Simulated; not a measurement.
CH₈AlNSi, SMILES `[CH3][Al]([NH2])[SiH3]`. Total charge 0; spin multiplicity 1.

Cartesian coordinates in Å:
```
C -1.656 1.075 0.488
Al -0.242 -0.070 -0.218
N -0.554 -1.064 -1.650
Si 2.008 -0.249 0.751
H -1.350 2.126 0.487
H -2.581 0.996 -0.088
H -1.887 0.820 1.527
H 0.121 -1.678 -2.077
H -1.425 -1.102 -2.156
H 1.970 -0.739 2.160
H 2.708 1.070 0.786
H 2.887 -1.185 -0.010
```

(1) List the harmonic frequencies (cm⁻¹, unscaled) at PBE0-D4/def2-TZVP. (An estimate is asked.)

(2) Is this a minimum?

(3) Give the ideal-gas thermochemistry at 298.15 K and 1 bar (rigid rotor, harmonic oscillator; point group Cs, symmetry number 1).

(4) Rotational constants (cm⁻¹)?

## Answers

(1) The calculation gave: 47, 53, 109, 164, 168, 362, 381, 438, 443, 459, 605, 633, 649, 726, 826, 872, 939, 940, 1218, 1439, 1442, 1568, 2186, 2191, 2195, 3035, 3111, 3125, 3600, 3692.

(2) Yes, all 30 modes are real.

(3) Zero-point energy 225.0 kJ/mol; H(298) − E = 250.4 kJ/mol; entropy 381.1 J/(mol·K), of which translation 164.9, rotation 113.3, vibration 103.0; G(298) − E = 136.8 kJ/mol. Modes under 100 cm⁻¹ are hindered rotations or soft bends, so the harmonic entropy is rough.

(4) 0.1778, 0.08083, 0.05723.

Wall-clock times of runs on this molecule (12 atoms): PBE0-D4/def2-TZVP relaxation, 18 s; PBE0-D4/def2-TZVP vibrational analysis, 2.1 min. They ran on 4 threads of Arm Neoverse V1. The hosts were shared, so the times are rough. The program was a development build.
